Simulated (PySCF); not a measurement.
Calculation: ωB97X-D3(BJ)/def2-TZVP (PySCF). Isolated molecules, 0 K electronic values unless said otherwise. 

Reference species (SMILES): `BrC(Br)Br` (neutral, multiplicity 1).

| Quantity | Value |
|---|---|
| S1 oscillator strength | 0.000 |
| HOMO | -10.50 eV |

Changed species: `BrC(Br)(Br)Br` (0 of 4 Br replaced by H; the reference has 1 of 4 Br replaced by H).

Task: What does the change do to the S1 oscillator strength and HOMO?

Result: the S1 oscillator strength hardly moves; the HOMO decreases by 0.14 eV, to -10.64 eV.
